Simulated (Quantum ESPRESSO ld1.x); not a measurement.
Species: Fr+. Configuration: [Rn]. Method: non-relativistic Kohn-Sham, LDA (Slater exchange, VWN5 correlation), spin-unpolarised, spherical densities, point nucleus; relativity is left out, which matters for an element this heavy; computed with ld1.x of Quantum ESPRESSO 7.5.

Normalised radial functions P(r) = r R(r), r in bohr:

r,4p,5s,6s
0.001425,0.0064,0.0801,0.0327
0.001915,0.0114,0.1030,0.0421
0.002596,0.0203,0.1311,0.0535
0.00349,0.0353,0.1619,0.0662
0.00473,0.0613,0.1944,0.0794
0.006359,0.1031,0.2210,0.0903
0.008618,0.1712,0.2330,0.0952
0.01159,0.2705,0.2149,0.0878
0.0157,0.4108,0.1480,0.0604
0.02111,0.5740,0.0238,0.0096
0.02861,0.7240,-0.1537,-0.0629
0.03847,0.7609,-0.3198,-0.1307
0.05214,0.5527,-0.3711,-0.1513
0.07009,0.0297,-0.1925,-0.0776
0.095,-0.6926,0.2055,0.0854
0.1277,-1.1045,0.5198,0.2120
0.1731,-0.6599,0.3452,0.1352
0.2327,0.5733,-0.3181,-0.1388
0.3154,1.6982,-0.7703,-0.3062
0.4275,1.7538,-0.2576,-0.0567
0.5747,1.0159,0.7933,0.3631
0.7789,0.3240,1.3317,0.3895
1.047,0.0555,0.9916,-0.1288
1.419,0.0040,0.3993,-0.7084
1.908,0.0001,0.0898,-0.8371
2.586,0.0000,0.0093,-0.5615
3.477,0.0000,0.0004,-0.2361
4.712,0.0000,0.0000,-0.0562
6.335,0.0000,0.0000,-0.0072

4p: eigenvalue -784.46 eV, 2 radial nodes at r = 0.0710, 0.205 bohr, <r> = 0.395 bohr, 90 % of the charge inside 0.570 bohr. 5s: eigenvalue -182.03 eV, 4 radial nodes at r = 0.0221, 0.0822, 0.204, 0.461 bohr, <r> = 0.840 bohr, 90 % of the charge inside 1.19 bohr. 6s: eigenvalue -27.767 eV, 5 radial nodes at r = 0.0221, 0.0820, 0.203, 0.444, 0.987 bohr, <r> = 1.97 bohr, 90 % of the charge inside 2.83 bohr.

The calculation behind this took 1 s of wall time on one thread (processor not recorded).
